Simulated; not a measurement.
Basis-set extrapolation for C₆H₁₂O, SMILES `C=COCCCC` (PBE0-D4/def2-TZVP geometry, frozen core). Multiplicity 1, RHF reference.

```csv
,def2-TZVPP,def2-QZVPP
HF,-309.147848,-309.162263
MP2 correlation,-1.261362,-1.344555
CCSD(T) correlation,-1.377965,not run
```

Energies in hartree. Use E(X) = E(∞) + A·exp(−7.88·√X) for Hartree–Fock and E(X) = E(∞) + B·X^(−2.97) for correlation, with X = 3 and 4, and add CCSD(T) minus MP2 of the smaller set to the MP2 limit.

Task: What is the CCSD(T) energy at the basis-set limit?

Result: HF limit: -309.162263 + (-0.014415) × 0.13774 = -309.16425. MP2 limit: -1.344555 + (-0.083193) × 0.74074 = -1.40618. Higher-order term: -1.377965 − (-1.261362) = -0.11660. Total: -310.68703 hartree, 4.39 eV below CCSD(T)/def2-TZVPP.

Wall time of a run on this molecule: CCSD(T)/def2-TZVPP single point, 41 s. It ran on one NVIDIA H100 GPU, with 2 threads of AMD EPYC 7R13. Shared host and GPU; development build.
